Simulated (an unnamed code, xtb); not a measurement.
One start relaxed at several levels (xtb for GFN2-xTB, else the unnamed code in def2-TZVP; correlated levels with the program's default frozen cores; the unnamed code runs restricted): trisilane (intended: SMILES [SiH3][SiH2][SiH3]), torsions set: Si1-Si2-Si3-H9 = 120 deg, H4-Si1-Si2-Si3 = 120 deg.

```xyz
11

Si    -1.2844     0.8771    -1.2120
Si     0.3293    -0.6544    -0.5662
Si     1.0639    -0.3724     1.6149
H     -0.9201     1.7181    -2.3547
H     -2.5299     0.1982    -1.5768
H     -1.6088     1.7894    -0.1122
H      1.4765    -0.6002    -1.4893
H     -0.1700    -2.0287    -0.7514
H      0.8058    -1.5739     2.4134
H      0.3460     0.7228     2.2721
H      2.4914    -0.0761     1.7620
```
Charge 0, spin multiplicity 1.

MP2 started from a stationary point reached with PBE0/def2-TZVP. The start has about Cs symmetry, which a relaxation tends to keep; saddle points are then followed down their imaginary modes, and whether a run stops on one can hang on numerical noise. Bonds are judged by distance (1.2 times the sum of covalent radii, 1.32 for bridging hydrogen, 1.5 where pieces are held stiffly; atoms across a flat four-ring of two O, N, S or halogen bridges, and doubly bridged s-block atoms, are not joined).

```
level               first stationary point  lowering from it (kcal/mol)  final structure  point group  Si–Si bonds (Å)  Si–H bonds (Å)  lowest mode (cm⁻¹)  rough cost (core-s, shared machine)
--------  --------------------------------  ---------------------------  ---------------  -----------  ---------------  --------------  ------------------  -----------------------------------
GFN2-xTB  saddle of order 2, 33i, 24i cm⁻¹                          0.2       same bonds           Cs            2.315  1.465 to 1.474                  29                                    -
PBE                                minimum                          0.0       same bonds          C2v   2.349 to 2.350  1.497 to 1.500                  85                                  400
PBE0          first-order saddle, 96i cm⁻¹                          0.9       same bonds          C2v            2.341  1.488 to 1.491                  85                                 1000
MP2                                minimum                          0.0       same bonds          C2v       (withheld)      (withheld)                  89      1000 (from a pre-relaxed start)
```

Problem. Estimate the withheld MP2 entries.

Solution. 
- MP2, Si–Si bonds (Å): 2.347
- MP2, Si–H bonds (Å): 1.480 to 1.483
